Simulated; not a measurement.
Species: Kr+. Configuration: [Ar] 3d10 4s2 4p5.

All-electron calculation, scalar-relativistic Kohn-Sham, SCAN, spin-polarised, spherical densities, finite nucleus; open shells are filled with parallel spins first; meta-GGA in the generalised Kohn-Sham scheme; Fermi nuclear charge, rms radius 4.1884 fm. Program: a radial shooting solver on a logarithmic mesh with Libxc functionals.

Energy parts (eV):
total: -75931.686
kinetic: 77671.603
electron-nucleus: -182737.083
Hartree: 31767.373
exchange-correlation: -2633.578

Orbitals (lengths in bohr, moments of r in powers of bohr; r(90%) holds 90 % of the orbital's charge):
orbital,occ.,eigenvalue (eV),r(90%)
1s up,1,-14206.65,0.0742
1s down,1,-14206.55,0.0742
2s up,1,-1892.021,0.283
2s down,1,-1891.983,0.283
2p up,3,-1671.660,0.261
2p down,3,-1671.570,0.261
3s up,1,-282.6858,0.786
3s down,1,-282.5918,0.786
3p up,3,-211.6503,0.822
3p down,3,-211.5325,0.822
3d up,5,-94.8135,0.909
3d down,5,-94.6510,0.907
4s up,1,-35.5502,2.28
4s down,1,-34.3376,2.29
4p up,3,-20.4983,2.73
4p down,2,-19.3659,2.77

The highest occupied level is 4p down at -19.366 eV. The spin density at the nucleus is 0.2370 e/bohr^3 (1s -0.1522, 2s 0.1106, 3s 0.2899, 4s -0.0113). Spin moment in Bohr magnetons: 1. Summed over all electrons, <r^2> = 31.31 bohr^2, which gives a Langevin (diamagnetic) susceptibility term of -24.8 x 10^-6 cm^3/mol. The electron density at the nucleus is 5.01e+04 e/bohr^3 (large components only). The density falls to 0.001 e/bohr^3 at r = 3.71 bohr. For comparison, the ionisation energy in NIST's Atomic Spectra Database is 24.360 eV (measured). In exact Kohn-Sham theory the highest level is minus the ionisation energy, but local and semilocal functionals leave it too shallow, through self-interaction and a potential that decays too fast; potentials with the right tail come closer.

The calculation behind this took 0.3 s of wall time on one thread (processor not recorded).
